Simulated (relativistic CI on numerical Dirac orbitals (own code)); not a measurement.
**One change at a time: Sg²⁸⁺**

Base calculation: Dirac-Coulomb-Breit CI, KLI orbitals optimised for each configuration, a model potential for QED, unscaled Slater integrals.

Configuration list (outside the closed core [Kr] 4d10 4f14): 5s2.5p6.5d10, 5s2.5p6.5d9.5f, 5s2.5p6.5d9.6s, 5s2.5p6.5d9.5g, 5s2.5p5.5d10.5f, 5s2.5p6.5d9.6p, 5s2.5p5.5d10.5g, 5s.5p6.5d10.5f, 5s2.5p6.5d9.6d, 5s2.5p5.5d10.6s, 5s2.5p6.5d9.7s, 5s2.5p6.5d9.6f, 5s.5p6.5d10.5g, 5s2.5p5.5d10.6p, 5s2.5p6.5d9.7p, 5s2.5p6.5d9.6g, 5s2.5p6.5d9.7d, 5p6.5d10.5f2, 5p6.5d9.5f3, 5p6.5d9.5f2.6s, 5p6.5d9.5f2.5g, 5p5.5d10.5f3, 5p6.5d9.5f2.6p, 5p5.5d10.5f2.5g. Double excitations out of closed p, d and f shells are left out; levels of such configurations are missing from the list, as are those of other unlisted configurations, and high levels can miss mixing partners. These lack a partner that the ground configuration has and come out too high: 5s2.5p6.5d9.6d, 5s2.5p5.5d10.6s, 5s2.5p6.5d9.7s, 5s2.5p6.5d9.6f, 5s2.5p5.5d10.6p.

The lowest level and the first level of each name with at least 55 % of one term (blank where a level has no safe partner in the second run):

```tsv
Level	Base (cm⁻¹)	Shift (cm⁻¹)
5s2.5p6.5d10 1S_0	0	0
5s2.5p6.5d9.5f 3P°_0	1364583	-1144
5s2.5p6.5d9.5f 3P°_1	1382492	-1146
5s2.5p6.5d9.5f 3H°_5	1406929	-1148
5s2.5p6.5d9.5f 3F°_3	1426414	-1142
5s2.5p6.5d9.5f 3H°_6	1441744	-1176
5s2.5p6.5d9.5f 3F°_4	1471653	-1169
5s2.5p6.5d9.5f 3G°_5	1482740	-1172
5s2.5p6.5d9.6s 3D_3	1506793	-2485
5s2.5p6.5d9.6s 1D_2	1517131	-2450
5s2.5p6.5d9.5f 3D°_1	1525595	-1180
5s2.5p6.5d9.5f 3H°_4	1606280	-1217
5s2.5p6.5d9.5f 3G°_3	1649387	-1216
5s2.5p6.5d9.6s 3D_1	1713178	-2237
```

At this charge energies of transitions that change n are usually good to better than 1 %, and those within a shell (Δn = 0) to a few per cent.

One thing was changed in a second run, which moved the levels as shown. Which?
A. one mean potential for all configurations
B. Breit term removed
C. valence Slater integrals scaled by 0.9
D. configuration mixing switched off
E. QED terms removed

A. One mean potential for all configurations. One potential for all configurations removes the relaxation of the orbitals, which moves whole configurations and changes the integrals a little.

LS names give the leading component of a level, which can be under half, so a name can repeat, a term be missing and a line seem to break the LS rules.

Run times: of two timed runs behind this, the shorter needed 3.6 s of wall time and the longer 4.8 s, on one thread of Intel Xeon 6975P-C (Granite Rapids). The hosts were shared with other jobs, which can slow a run.
